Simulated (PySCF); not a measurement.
## Correlation energy of Sb (antimony, neutral)

[Kr] 4d10 5s1 5p4, high-spin 4P determinant (an excited configuration). Computed with PySCF 2.14 in x2c-QZVPPall (13s9p7d4f1g, 112 functions), with the spin-free X2C one-electron Hamiltonian (Gaussian nucleus). Frozen: [Kr] 4d10; 5 electrons correlated.

```csv
level,correlation energy (mhartree)
CCSD,-88.56
(T),-8.42
CCSD(T),-96.98
```

Diagnostics: T1 = 0.032, D1 = 0.0892, largest double amplitude 0.269.

Is a single reference adequate?

Not fully. T1 exceeds 0.03, a sign that the reference determinant is poor. A double-excitation amplitude exceeds 0.15, a sign of near-degeneracy.
